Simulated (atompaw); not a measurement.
**carbon PAW (atompaw): all-electron and pseudo phase curves**

| Item | Value |
| --- | --- |
| Element | C |
| Generator | atompaw 4.2.0.5 |
| Type | PAW |
| Functional | LDA (PW92) |
| Relativity | scalar-relativistic |
| Frozen core | [He] |
| Valence charge | 4 |
| Reference configuration | 2s1.75 2p2.25 |
| Partial waves | 2s (bound): rc 0.90 bohr; 2s channel at 1.2 Ry: rc 2.65 bohr; 2p (bound): rc 2.65 bohr; 2p channel at 0.55 Ry: rc 2.65 bohr; 3d channel at 0.15 Ry: rc 2.65 bohr; 3d channel at 1.6 Ry: rc 2.65 bohr |
| Local potential | vpsmatchnc scheme with l = 3 at -0.5 Ry, radius 2.60 bohr |
| Core correction | smooth core density matched at 1.70 bohr |
| Augmentation charge | gaussian compensation charge, radius 2.45 bohr; PAW radius 2.65 bohr; waves and projectors: custom rrkj gramschmidtortho |

The phase is arctan(r·u′/u) with u = r·R(r), unwrapped; energies in Ry, scanned from -3 to 5 Ry. A pole is an energy at which the radial function vanishes at the test radius. The pseudo phase is shifted by a multiple of π to meet the all-electron one at the reference energy, and phase errors are pseudo minus all-electron; the curves can meet again beyond the range given. Levels narrower than the energy grid can be missing from the lists of poles.

```json
{"channel": "s", "radius (bohr)": "2.67", "reference energy (Ry)": "-1.01", "poles, all-electron": "-0.71, 4.46", "poles, pseudo": "-0.72, 2.24", "unbroken range about the reference energy with phases within 0.05 rad": "below 1.5", "phase error 1 Ry above the reference energy (rad)": "-0.014"}
{"channel": "p", "radius (bohr)": "2.67", "reference energy (Ry)": "-0.41", "poles, all-electron": "-0.05, 4.28", "poles, pseudo": "-0.05, 3.39", "unbroken range about the reference energy with phases within 0.05 rad": "below 1.4", "phase error 1 Ry above the reference energy (rad)": "-0.000"}
{"channel": "d", "radius (bohr)": "2.67", "reference energy (Ry)": "0.15", "poles, all-electron": "2.94", "poles, pseudo": "2.96", "unbroken range about the reference energy with phases within 0.05 rad": "below 4.4", "phase error 1 Ry above the reference energy (rad)": "+0.000"}
```

Phases in the d channel:

| E (Ry) | all-electron | pseudo |
| --- | --- | --- |
| -3.00 | 1.370 | 1.371 |
| -2.52 | 1.355 | 1.355 |
| -2.04 | 1.336 | 1.336 |
| -1.56 | 1.311 | 1.311 |
| -1.08 | 1.277 | 1.277 |
| -0.60 | 1.227 | 1.227 |
| -0.12 | 1.145 | 1.145 |
| 0.36 | 0.981 | 0.981 |
| 0.84 | 0.538 | 0.538 |
| 1.32 | -0.569 | -0.569 |
| 1.80 | -1.206 | -1.206 |
| 2.28 | -1.427 | -1.426 |
| 2.76 | -1.539 | -1.537 |
| 3.24 | -1.617 | -1.611 |
| 3.72 | -1.689 | -1.674 |
| 4.20 | -1.775 | -1.740 |
| 4.68 | -1.920 | -1.824 |

The atompaw run behind this took 1.5 s of wall time on one thread (processor not recorded).
